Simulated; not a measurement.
Reactions of `O[SiH](O)CCl`.

Gas-phase electronic energies from the program, PBE0-D4/def2-TZVP geometries. CCSD(T)/CBS adds triple-zeta CCSD(T) − MP2 to the extrapolated MP2 energy (def2 sets, frozen cores). This one scheme is used for every species. DFT in def2-TZVPP. For Ge, Se outer-core shells are correlated without core-valence functions, which leaves a few kJ/mol of doubt a bond. Scalar relativity is left out up to krypton. Each species was taken in one conformer, which may not be the lowest.

| reaction | B2PLYP (kcal/mol) | HF/CBS(def2) (kcal/mol) |
| --- | --- | --- |
| `O[SiH](O)CCl` + `[SiH3]Cl` → `O[SiH](O)C[SiH2]Cl` + HCl | -21.7 | -18.7 |
| `O[SiH](O)CCl` + CH₃OH → `CO[SiH](O)O` + `CCl` | -30.2 | -33.7 |
| `O[SiH](O)CCl` + `[GeH3][SeH]` → `Cl[CH2][GeH2][SeH]` + `O[SiH2]O` | 4.2 | 5.7 |
| `O[SiH](O)CCl` + `C[SiH](F)F` → `O[SiH](O)C[SiH](F)F` + `CCl` | -3.6 | -2.7 |
| `O[SiH](O)CCl` + H₂ → `O[SiH2]O` + `CCl` | -6.4 | -11.1 |
| `O[SiH](O)CCl` + H₂O → `O[SiH](O)O` + `CCl` | -30.4 | -34.2 |
| `O[SiH](O)CCl` + H₂ → `C[SiH](O)O` + HCl | -23.9 | -26.5 |
| `O[SiH](O)CCl` + `B[Si](F)(F)[SiH3]` → `O[SiH]([SiH3])CCl` + `B[Si](O)(F)F` | -4.2 | -4.4 |
| `O[SiH](O)CCl` + `C[SiH2]N` → `C[SiH2]N[SiH](O)O` + `CCl` | -20.3 | -22.6 |
| `O[SiH](O)CCl` + `CCC` → `CC(C)CCl` + `O[SiH2]O` | 6.4 | 6.8 |

Question: Give the CCSD(T)/CBS values in the same order. (Estimate.)

Answer: Computed: -23.6, -28.9, 3.9, -4.1, -4.3, -28.1, -22.8, -4.4, -20.3, 5.7 kcal/mol.

Largest T1 diagnostic: 0.013, for `B[Si](F)(F)[SiH3]`.

Wall-clock times of runs on species here (2 to 15 atoms): PBE0-D4/def2-TZVPP single point (23 runs), 0.05 to 13 s each on 2 to 4 threads, plus one NVIDIA H100 GPU for 3 of the runs; PBE0-D4/def2-TZVP vibrational analysis (17 runs), 0.15 s to 5 min each on 2 to 4 threads. They ran on various AMD EPYC, Arm Neoverse and Intel Xeon processors (where recorded). Some hosts and some GPUs were shared, so the times are rough. The program was a development build.
